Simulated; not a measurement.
Two members of one family (M6O4(OH)4 carboxylates), computed with an electronic-structure code in the gas phase; def2 core potentials for Hf, no spin–orbit coupling. The two geometries come from different levels. Binding counts from free atoms in the multiplicity of their measured ground term, without zero-point energy. A dash marks a value that wasn't run or was left out as unsound. The structures are stationary points that may keep the symmetry of their start.

First: Hf6O4(OH)4(O2CH)12 (singlet, charge 0, r2SCAN-D4/def2-SVP geometry).

Cartesian coordinates in Å:
```
Hf 1.326 -1.467 -1.534
Hf -1.327 1.467 1.535
Hf -0.379 1.617 -1.874
Hf 0.379 -1.617 1.874
Hf 2.089 1.226 0.635
Hf -2.090 -1.225 -0.635
O 1.706 0.772 -1.557
O -0.475 -0.447 -1.680
O 1.577 -0.772 0.405
O -0.216 -2.421 -0.166
O 0.160 1.791 0.123
O -2.131 1.044 -0.547
O 0.641 0.604 2.270
O -1.262 -0.571 1.152
O 1.536 -0.848 -3.660
O 0.449 1.117 -3.877
C 1.089 0.126 -4.320
O 2.231 -3.318 -0.698
O 1.627 -3.413 1.475
C 2.250 -3.821 0.459
O 3.527 -1.164 -1.636
O 4.014 0.552 -0.254
C 4.318 -0.386 -1.039
O 0.239 -3.003 -2.720
O -1.937 -2.848 -2.147
C -0.979 -3.308 -2.823
O -2.129 3.378 0.728
O -1.525 3.473 -1.444
C -2.041 3.943 -0.395
O -1.638 0.789 3.629
O -0.551 -1.177 3.846
C -1.298 -0.248 4.257
O -0.258 3.082 2.629
O 1.919 2.926 2.056
C 0.941 3.470 2.636
O -3.509 1.086 1.727
O -3.995 -0.630 0.345
C -4.280 0.225 1.225
O 1.065 3.289 -2.126
O 2.638 3.040 -0.526
C 2.087 3.649 -1.482
O -2.139 1.302 -3.195
O -3.230 -0.510 -2.405
C -3.039 0.420 -3.234
O 2.204 -1.373 3.120
O 3.294 0.438 2.330
C 3.171 -0.567 3.080
O -1.129 -3.217 2.201
O -2.703 -2.969 0.602
C -2.219 -3.503 1.635
H 2.383 1.078 -2.176
H -0.301 -3.380 -0.231
H -2.977 1.459 -0.764
H 0.895 0.844 3.172
H 1.289 0.117 -5.414
H 2.878 -4.728 0.594
H 5.402 -0.535 -1.234
H -1.233 -4.075 -3.586
H -2.478 4.962 -0.472
H -1.689 -0.351 5.292
H 1.161 4.383 3.228
H -5.329 0.227 1.591
H 2.560 4.604 -1.799
H -3.749 0.475 -4.088
H 4.004 -0.757 3.793
H -2.814 -4.323 2.093
```

| level | HOMO (eV) | LUMO (eV) | gap (eV) | binding per atom (eV) |
| --- | --- | --- | --- | --- |
| PBE-D4/def2-SVP | -6.49 | -2.40 | 4.09 | 5.82 |
| PBE-D4/def2-TZVP | -6.44 | -2.39 | 4.04 | 5.69 |
| PBE0-D4/def2-SVP | -8.02 | -1.36 | 6.66 | 5.59 |
| PBE0-D4/def2-TZVP | -7.92 | -1.34 | 6.58 | 5.48 |

Second: Ti6O4(OH)4(O2CH)12 (singlet, charge 0, PBE-D4/def2-SVP geometry).

Cartesian coordinates in Å:
```
Ti -0.621 -0.106 -2.262
Ti 0.620 0.106 2.262
Ti 1.210 -1.998 -0.239
Ti -1.210 1.998 0.238
Ti -1.914 -1.229 0.583
Ti 1.913 1.228 -0.582
O -0.747 -1.877 -1.080
O 1.057 -0.370 -1.301
O -1.581 0.280 -0.608
O 0.047 1.758 -1.468
O -0.035 -1.318 1.100
O 2.109 -0.374 0.812
O -1.411 0.493 1.736
O 0.559 1.407 0.810
O 0.074 -1.669 -3.500
O 1.332 -2.969 -2.112
C 0.850 -2.633 -3.233
O -1.885 1.361 -3.106
O -2.292 2.805 -1.387
C -2.439 2.363 -2.565
O -2.415 -1.057 -2.846
O -3.303 -1.829 -0.891
C -3.308 -1.612 -2.139
O 0.604 0.748 -3.758
O 2.344 1.666 -2.603
C 1.717 1.341 -3.655
O 1.796 -1.418 3.132
O 2.199 -2.864 1.415
C 2.250 -2.484 2.623
O 0.017 1.727 3.473
O -1.241 3.028 2.083
C -0.659 2.756 3.174
O -0.545 -0.842 3.747
O -2.287 -1.758 2.594
C -1.599 -1.537 3.633
O 2.358 1.151 2.857
O 3.246 1.921 0.903
C 3.189 1.808 2.162
O 0.301 -3.864 0.154
O -1.844 -3.336 0.720
C -0.871 -4.130 0.552
O 3.231 -1.972 -0.850
O 3.715 0.245 -1.089
C 3.972 -0.993 -1.164
O -3.260 1.965 0.745
O -3.745 -0.251 0.981
C -4.033 0.981 0.941
O -0.273 3.869 -0.050
O 1.874 3.342 -0.612
C 0.931 4.139 -0.329
H -1.063 -2.675 -1.539
H 0.067 2.504 -2.091
H 3.005 -0.533 1.156
H -2.009 0.703 2.474
H 1.133 -3.285 -4.100
H -3.139 2.945 -3.220
H -4.212 -1.973 -2.693
H 2.207 1.631 -4.621
H 2.779 -3.174 3.329
H -0.771 3.518 3.989
H -1.981 -2.002 4.578
H 3.988 2.344 2.736
H -1.080 -5.209 0.766
H 4.994 -1.256 -1.538
H -5.109 1.236 1.118
H 1.195 5.228 -0.345
```

Q: What does the change do? Estimate second minus first.

A: 
| level | Δ HOMO (eV) | Δ LUMO (eV) | Δ gap (eV) | Δ binding per atom (eV) |
| --- | --- | --- | --- | --- |
| PBE-D4/def2-SVP | 0.00 | -1.48 | -1.47 | -0.24 |
| PBE-D4/def2-TZVP | -0.11 | -1.44 | -1.33 | – |
| PBE0-D4/def2-SVP | -0.04 | -1.82 | -1.78 | -0.36 |
| PBE0-D4/def2-TZVP | -0.12 | -1.66 | -1.54 | -0.36 |

Wall time of the runs with 66 atoms in the input: PBE-D4/def2-SVP single point (2 runs), 7.5 s each; PBE-D4/def2-TZVP single point (3 runs), 12 to 19 s each; PBE-D4/def2-SVP relaxation, 26 s; PBE0-D4/def2-TZVP single point (5 runs), 17 to 92 s each; PBE0-D4/def2-SVP single point (5 runs), 9 to 36 s each; r2SCAN-D4/def2-SVP relaxation, 45 s. They ran on one NVIDIA H100 GPU, with 11 threads of AMD EPYC 7R13. Launch command: `dft run in.yaml --threads 11 --pin off --events-out ev --progress --plain --max-ram 174080MiB --backend cuda --devices 0, --max-vram 75GiB`. The times give a sense of scale, and aren't a controlled comparison. The hosts were shared, and the program was a development build.
